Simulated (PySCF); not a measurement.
Computed properties of Al(Cl)3(HOMe) (CH4AlCl3O), SMILES CO.[Cl][Al]([Cl])[Cl] (of its parts, which are bonded in the computed structure), neutral, multiplicity 1

Al(Cl)3(HOMe) (CH4AlCl3O), SMILES OC.[Cl][Al]([Cl])[Cl] (of its parts, which are bonded in the computed structure), neutral, multiplicity 1. The structure is a stationary point at B3LYP-D3(BJ)/def2-SVP. The structure was generated by enumeration; whether it is a known compound was not checked. One conformer was computed; it need not be the lowest. All values are computed for the isolated molecule unless a solvent is named; none is compared with measurement here.

**Structure.** All 24 harmonic modes at B3LYP-D3(BJ)/def2-SVP (PySCF) are real, so it is a minimum.

**Vibrations.** The strongest infrared lines (harmonic, unscaled, degenerate partners summed) lie at 578 cm⁻¹ (168 km/mol, Al 68 %, Cl 31 %), 601 cm⁻¹ (168 km/mol, Al 66 %, Cl 25 %), 432 cm⁻¹ (137 km/mol, H 48 %, Al 23 %, O 20 %). The softest mode is at 38 cm⁻¹ and the zero-point energy is 37.0 kcal/mol.

**Electronic structure.** M06-2X/def2-TZVP (PySCF) places the frontier levels at -9.91 and 0.17 eV, a gap of 10.08 eV, and gives a dipole moment of 6.08 D and a mean polarisability of 73.7 bohr³. PBE/def2-TZVP (PySCF) at the same geometry gives -7.16 and -1.38 eV, so its gap is 4.30 eV narrower. An orbital gap is neither the optical nor the fundamental gap.

**Excitations.** TDDFT-PBE0/def2-SVPD (PySCF) has S1 at 6.85 eV (181 nm, f = 0.000, dark); the most intense of the 10 singlets computed lies at 7.71 eV (f = 0.15). T1 (TDA) is at 6.73 eV. TDDFT-PBE/def2-SVPD (PySCF) puts S1 at 5.68 eV. No vertical singlet excitation falls in the visible range (under 3.1 eV).

**NMR.** GIAO shifts at KT2/pcSseg-1 (PySCF) (non-relativistic, atoms alike by connectivity averaged): ¹³C at 58.6 ppm against TMS; ¹H from 2.3 to 4.2 ppm against TMS. Without spin–orbit terms, shifts of atoms bonded to Cl or Br come out too high.
